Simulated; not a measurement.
Results of a calculation; reference values are marked as such.
Kinetic energies: the exact non-interacting value of the Kohn-Sham orbitals and orbital-free approximations, in hartree. Species: Mg [Ne] 3s2; S+ [Ne] 3s2 3p3; Fr [Rn] 7s1; Zr4+ [Kr]; Lr2+ [Rn] 5f14 7s1. Level of theory: non-relativistic Kohn-Sham, LDA (Slater exchange, Perdew-Wang correlation), spin-polarised, spherical densities, point nucleus (a radial shooting solver on a logarithmic mesh with Libxc functionals). Every spin shell is full or empty, so the densities are truly spherical. Functionals are evaluated on that one density, not self-consistently.

functional           Mg       S+       Fr     Zr4+     Lr2+
exact           198.540  395.558  22463.6  3531.35  33542.6
Thomas-Fermi     182.76   366.79    21458   3331.2    32119
von Weizsacker   131.18   240.01   7724.8   1580.8    10896
TF + vW/9        197.34   393.45    22316   3506.8    33330
TF + vW/5        209.00   414.79    23003   3647.3    34299
LC94             198.61   396.21    22472   3533.6    33556
APBEK            198.89   396.71    22477   3536.0    33560
revAPBEK         199.72   398.12    22506   3543.1    33601
Perdew 92        197.36   393.51    22318   3507.2    33332
Pearson          194.54   389.44    22284   3496.1    33288
DePristo-Kress   198.25   395.81    22421   3529.1    33476

Time and hardware: 5 timed runs behind this took 0.18 to 0.6 s of wall time each (median 0.24 s), on one thread (processor not recorded).
